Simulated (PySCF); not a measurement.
# Electric field gradients of `[O+]#[C-]->[Mo]12345(<-[C-]#[O+])(<-[C-]#[O+])<-[cH]6[cH]->1[cH]->2[n]->3[cH]->4[cH]->56`, C8H5MoNO3

Geometry (Å), atoms numbered from 1 in this order:
```xyz
18

Mo   -0.1069    0.0820   -0.6170
N    -1.5591    0.3129    1.1968
C    -1.1803   -0.9901    1.0977
C     0.1673   -1.4264    1.1553
C     1.1789   -0.4371    1.2348
C     0.8078    0.9237    1.3682
C    -0.5718    1.2434    1.2970
H    -1.9903   -1.7176    1.0000
H     0.4089   -2.4871    1.0924
H     2.2324   -0.7220    1.2376
H     1.5540    1.7110    1.4728
H    -0.8982    2.2851    1.3598
C     1.4719   -0.2399   -1.7413
O     2.4210   -0.4319   -2.3646
C    -0.4291    1.6990   -1.7102
O    -0.6157    2.6537   -2.3222
C    -1.1620   -0.9228   -1.9599
O    -1.7853   -1.5190   -2.7194
```

Calculated values (PySCF 2.14.0): field gradients with picture change, PBE0/pcSseg-1 (x2c-TZVPall-2c with s functions decontracted on Mo), 2c X2C, spin–orbit coupling included (SNSO), no solvent, Gaussian nuclear model, structure from PBE0-D3(BJ)/def2-SVP.

Quadrupole moments (barn): 95Mo -0.022, 17O -0.02558, 14N 0.02044. Density functionals give field gradients at transition metals only roughly, most of all for d10 centres.

Problem. Give Vzz, the asymmetry η and eQq/h.

Solution. 
```tsv
nucleus	atoms	Vzz (au)	η	eQq/h (MHz)
95Mo	Mo1	0.356	0.20	-1.84
17O	O14/O16/O18	-0.133	0.35	0.80
14N	N2	-1.019	0.19	-4.89
```

Problem. What do the heavy atoms' gradients become without picture change?

Solution. 
```
atoms  with picture change  without
  Mo1                0.356    0.369
```

Vzz in au. Without picture change the untransformed operator acts on decoupled orbitals, whose amplitude near the nucleus is too large.

The PySCF run behind this (18 atoms in its input) took 13 min on one thread of Arm Neoverse V2, with a peak memory of 2.4 GiB. The host was shared with other jobs, which can slow a run.
